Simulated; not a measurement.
Reaction (formal exchange of groups at the Se–B bond): `OCOB[SeH]` + `[NH]1[AlH][SiH2]1` → `[SeH][SiH]1[NH][AlH]1` + `BOCO`

Gas-phase electronic energies from the program, PBE0-D4/def2-TZVP geometries. CCSD(T)/CBS is the MP2 limit (def2-TZVPP, def2-QZVPP) plus CCSD(T) − MP2 in def2-TZVPP, frozen cores. For Se outer-core shells are correlated without core-valence functions, which leaves a few kJ/mol of doubt a bond. Scalar relativity is left out up to krypton. One conformer a species, not always the lowest.

| species | CCSD/def2-TZVPP energy (Eh) |
| --- | --- |
| `OCOB[SeH]` | -2616.22871 |
| `[NH]1[AlH][SiH2]1` | -588.10296 |
| `[SeH][SiH]1[NH][AlH]1` | -2988.25396 |
| `BOCO` | -216.08253 |

Task: Work out ΔE.

Result: ΔE = (-2988.25396) + (-216.08253) − (-2616.22871) − (-588.10296) = -0.00482 Eh = -12.7 kJ/mol. CCSD(T)/CBS gives -15.8 kJ/mol.

Largest T1 diagnostic among the species: 0.015.

In def2-TZVPP, CCSD(T) changes the Hartree–Fock value by +7.2 kJ/mol (the triples alone add +0.5 kJ/mol) and MP2 changes it by +3.6 kJ/mol.

Wall times of runs on species here (7 to 10 atoms): PBE0-D4/def2-TZVPP single point (4 runs), 1.8 to 3.1 s each; PBE0-D4/def2-TZVP vibrational analysis (3 runs), 59 s to 2 min each. They ran on 2 to 4 threads of various Arm Neoverse and Intel Xeon processors. The hosts were shared, and the program was a development build.
